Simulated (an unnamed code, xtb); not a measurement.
Molecule: sum formula AlBrF2, charge 0, multiplicity 1. SMILES: [F][Al]([F])[Br]

Atoms: F1, Al2, F3, Br4. Bonds: F1-Al2, Al2-F3, Al2-Br4.

Optimised bond lengths (Å) and angles (degrees) at several levels: GFN2-xTB with xtb; SVWN5/def2-TZVP with the unnamed code; PBE/def2-TZVP with the unnamed code; PBE0/def2-TZVP with the unnamed code; MP2/def2-TZVP with the unnamed code.

```tsv
coordinate	GFN2-xTB	SVWN5/def2-TZVP	PBE/def2-TZVP	PBE0/def2-TZVP	MP2/def2-TZVP
F1-Al2	1.638	1.630	1.650	1.632	1.638
Al2-F3	1.638	1.630	1.650	1.632	1.638
Al2-Br4	2.221	2.203	2.232	2.217	___
F1-Al2-F3	116.6	118.8	118.8	118.7	___
F1-Al2-Br4	121.7	120.6	120.6	120.6	___
```

Task: Complete the blanks.

Result: 
- Al2-Br4, MP2/def2-TZVP: 2.226
- F1-Al2-F3, MP2/def2-TZVP: 118.9
- F1-Al2-Br4, MP2/def2-TZVP: 120.5
